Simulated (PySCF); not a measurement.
Telling isomers of C$_{8}$H$_{9}$NSi apart by NMR

PySCF 2.14 calculation with PBE0/pcSseg-1 with gauge-including orbitals and coordinates at the GFN2-xTB level; equivalent nuclei averaged, relativity neglected, a single conformation, isolated molecule.

References, each an isolated molecule treated in the same way: 1H (σref 31.72), 13C (σref 186.93) vs TMS. Where no couplings were computed, multiplicities follow the n + 1 count of equivalent neighbours, and m marks all less simple cases (inequivalent or close neighbours, rings, F or P nearby). Shifts are as computed. Against solution values, carbons near 30 ppm lie about +3 ppm off and those near 130 ppm about +5 ppm. Of 1309 compounds with measured shifts, 239 miss one by over three times the rms of a fit or turn the order of signals round; such compounds aren't used in these exercises.

(1) Tabulate the signals of `N#CC1(/C=C\[SiH3])C=CC=C1`, `C=C(C#CC)/C=C/[SiH2]C#N`, `C#CC(=C)C(=C)[SiH2]CC#N`, `C#C[SiH2]/C(=C/C#N)C(=C)C` and their relative energies.

(2) What is the quickest way to tell N#CC1(/C=C\[SiH3])C=CC=C1 from C#C[SiH2]/C(=C/C#N)C(=C)C?

(3) What is the quickest way to tell N#CC1(/C=C\[SiH3])C=CC=C1 from C=C(C#CC)/C=C/[SiH2]C#N?

(4) What is the quickest way to tell C=C(C#CC)/C=C/[SiH2]C#N from C#C[SiH2]/C(=C/C#N)C(=C)C?

## Answers

(1) 
```tsv
SMILES	carbon types	δC	δH	E rel. (kcal/mol)
N#CC1(/C=C\[SiH3])C=CC=C1	2×C 6×CH	151.6, 148.4, 145.0, 132.0, 121.9, 56.4	7.05 (d, 1H), 6.93 (m, 2H), 6.68 (d, 2H), 6.13 (m, 1H), 3.82 (d, 3H)	0.0
C=C(C#CC)/C=C/[SiH2]C#N	4×C 2×CH 1×CH2 1×CH3	159.2, 137.5, 137.3, 123.1, 123.0, 100.4, 82.4, 5.5	7.29 (d, 1H), 6.27 (m, 1H), 6.14 (m, 1H), 5.99 (m, 1H), 4.84 (d, 2H), 2.27 (s, 3H)	5.0
C#CC(=C)C(=C)[SiH2]CC#N	4×C 1×CH 3×CH2	146.2, 141.2, 138.8, 134.4, 121.2, 90.9, 85.0, -4.4	6.99 (br s, 1H), 6.23 (br s, 1H), 5.79 (br s, 1H), 5.72 (br s, 1H), 4.79 (t, 2H), 2.85 (s, 1H), 1.74 (t, 2H)	18.2
C#C[SiH2]/C(=C/C#N)C(=C)C	4×C 2×CH 1×CH2 1×CH3	172.0, 152.5, 126.1, 121.7, 114.2, 107.6, 85.3, 26.3	5.77 (m, 1H), 5.67 (m, 1H), 5.53 (s, 1H), 4.64 (d, 2H), 2.21 (s, 3H), 2.12 (t, 1H)	15.1
```

Energies are electronic energies at PBE0/pcSseg-1 on these geometries, without zero-point or thermal terms, each for the one conformer computed, which needn't be the lowest.

(2) Count the carbon signals: 6 against 8. The first has an alkene CH at 151.6 ppm, the second a terminal =CH2 carbon at 126.1 ppm. Their most deshielded carbons lie at 151.6 and 172.0 ppm. In the proton spectra the most deshielded non-exchanging signals are 7.05 (d, 1H) and 5.77 (m, 1H).

(3) Count the carbon signals: 6 against 8. The first has an allylic quaternary sp3 carbon (C) at 56.4 ppm, the second a terminal =CH2 carbon at 137.3 ppm. Their most deshielded carbons lie at 151.6 and 159.2 ppm.

(4) Both give the same number of carbon signals, with the same numbers of each carbon type, so the positions decide. The first has an alkene CH at 159.2 ppm, the second a fully substituted alkene carbon (C) at 172.0 ppm. In the proton spectra the most deshielded non-exchanging signals are 7.29 (d, 1H) and 5.77 (m, 1H).

Cost: 4 timed runs behind this (PBE0/pcSseg-1 NMR shielding; inputs of 19 atoms) needed 81 to 90 s of wall time each, on one thread of Arm Neoverse N1. The hosts were shared, so the times are rough.
